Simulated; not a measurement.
All-electron atom: a nucleus of charge 93.2 with 93 electrons in [Rn] 5f4 6d1 7s2.

All-electron calculation, Dirac Kohn-Sham, PBEsol, spin-unpolarised, spherical densities, finite nucleus; open shells are shared between the two j in proportion to 2j + 1; Fermi nuclear charge, rms radius 5.7436 fm. Program: a radial shooting solver on a logarithmic mesh with Libxc functionals.

Energy parts (eV):
part                       energy
total                  -789503.45
kinetic                 972102.94
electron-nucleus      -2042195.78
Hartree                 293727.40
exchange-correlation    -13138.01

Orbitals (lengths in bohr, moments of r in powers of bohr):
orbital     occ.  eigenvalue (eV)      <r^2>   <1/r>
1s1/2          2        -119323.8  0.0002528   125.3
2s1/2          2        -22400.37   0.003714   31.78
2p1/2          2        -21635.71   0.002548   31.77
2p3/2          4        -17555.63   0.003711   23.13
3s1/2          2        -5681.382    0.02403   11.55
3p1/2          2        -5327.690    0.02154   11.47
3p3/2          4        -4384.510    0.02764   9.182
3d3/2          4        -3817.135    0.02070   9.087
3d5/2          6        -3627.015    0.02232   8.631
4s1/2          2        -1461.036     0.1112   4.955
4p1/2          2        -1299.974     0.1106   4.848
4p3/2          4        -1052.360     0.1379   4.061
4d3/2          4        -793.9912     0.1368   3.884
4d5/2          6        -748.6082     0.1454   3.723
4f5/2          6        -408.7511     0.1380   3.462
4f7/2          8        -396.7888     0.1422   3.402
5s1/2          2        -329.2324     0.4737   2.209
5p1/2          2        -265.8358     0.5128   2.099
5p3/2          4        -206.1199     0.6396   1.806
5d3/2          4        -112.7622     0.8050   1.585
5d5/2          6        -103.8604     0.8593   1.524
6s1/2          2         -51.9858      2.285  0.9342
6p1/2          2         -33.4073      2.862  0.8283
6p3/2          4         -23.5396      3.806  0.7035
5f5/2    1.71429          -6.9124      2.288  0.9903
5f7/2    2.28571          -5.9006      2.458  0.9620
7s1/2          2          -5.5077      16.79  0.3250
6d3/2        0.4          -3.9977      10.40  0.4378
6d5/2        0.6          -3.4206      11.85  0.4101

The highest occupied level is 6d5/2 at -3.421 eV. Summed over all electrons, <r^2> = 97.64 bohr^2, which gives a Langevin (diamagnetic) susceptibility term of -77.3 x 10^-6 cm^3/mol.

Run time: the run behind this needed 0.25 s of wall time on one thread (processor not recorded).
